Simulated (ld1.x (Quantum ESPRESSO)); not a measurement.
# PBE TM dataset for mercury, fully relativistic all-electron reference.

* Element: mercury (Hg)
* Generator: ld1.x (Quantum ESPRESSO) 7.5
* Type: norm-conserving Troullier–Martins (Kleinman–Bylander form)
* Functional: PBE
* Relativity: fully relativistic
* Frozen core: [Kr] 4d10 4f14 5s2
* Valence charge: 18
* Reference configuration: 5p6 5d10 6s2 6p0
* Partial waves: 6s (bound): rc 1.75 bohr; 5p (bound): rc 1.05 bohr; 5d (bound): rc 1.90 bohr
* Local potential: all-electron potential smoothed inside 1.28 bohr (lloc = -1)
* Core correction: none

Open shells are filled in proportion to 2j + 1 (rel_dist='average').

All-electron outer shells of the reference configuration (PBE, scalar-relativistic, ld1.x):

```json
{"shell": "5s", "level (eV)": "-118.18", "outermost node (bohr)": "0.47", "outermost maximum (bohr)": "0.82"}
{"shell": "4f", "level (eV)": "-95.89", "outermost node (bohr)": "–", "outermost maximum (bohr)": "0.37"}
{"shell": "5p", "level (eV)": "-66.52", "outermost node (bohr)": "0.51", "outermost maximum (bohr)": "0.93"}
{"shell": "5d", "level (eV)": "-9.86", "outermost node (bohr)": "0.55", "outermost maximum (bohr)": "1.17"}
{"shell": "6s", "level (eV)": "-6.82", "outermost node (bohr)": "1.08", "outermost maximum (bohr)": "2.21"}
{"shell": "6p", "level (eV)": "-1.05", "outermost node (bohr)": "1.28", "outermost maximum (bohr)": "3.34"}
```

Estimate the cutoffs (Ry, on a coarse ladder) from which the occupation-weighted sum of valence levels, in a spherical-Bessel basis at the reference potential, stays within 10 and 1 mRy of its value at 400 Ry.

160 Ry and 230 Ry.

Does the potential have ghost states?

Ghost state, extra bound levels that the all-electron valence spectrum of the same l lacks: s at -197.2 eV. A true bound ghost makes a file unfit for plane-wave use.

Which valence shell sets the plane-wave cutoff?

5p: its level needs 180 Ry to come within 1 mRy, against 45 Ry for 6s.

Tests: 5p6 5d10 6s1 6p0; 5p6 5d10 6s0 6p0; 5p6 5d9 6s0 6p0; 5p5 5d10 6s2 6p0; 5p6 5d10 6s0 6p2; 5p6 5d9 6s2 6p1; 5p6 5d9 6s2 6p0. Which has the largest error in its energy relative to the reference configuration, and how large is it?

5p6 5d9 6s2 6p1, with +47 meV (all-electron minus pseudo) on +10.30 eV.

The calculation behind this took 2.8 s (wall time) on one thread (processor not recorded).
